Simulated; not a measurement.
Species: CH$_{5}$BN, SMILES `B[N+]C` (charge 1, multiplicity 3).

Give a relaxed geometry from B3LYP-D3(BJ)/def2-TZVP.

This is not unique; one that fits is the end point of this relaxation (other conformers can exist; outside a Z-matrix the atoms follow the SMILES, hydrogens last).
Bonds (Å): B1–N2 1.446, B1–H4 1.186, B1–H5 1.192, N2–C3 1.361, C3–H6 1.110, C3–H7 1.110, C3–H8 1.101. Bond angles (°): N2–B1–H4 117.9, N2–B1–H5 116.2, H4–B1–H5 125.8, B1–N2–C3 167.6, N2–C3–H6 109.5, N2–C3–H7 109.6, N2–C3–H8 111.7, H6–C3–H7 105.4, H6–C3–H8 110.2, H7–C3–H8 110.3.
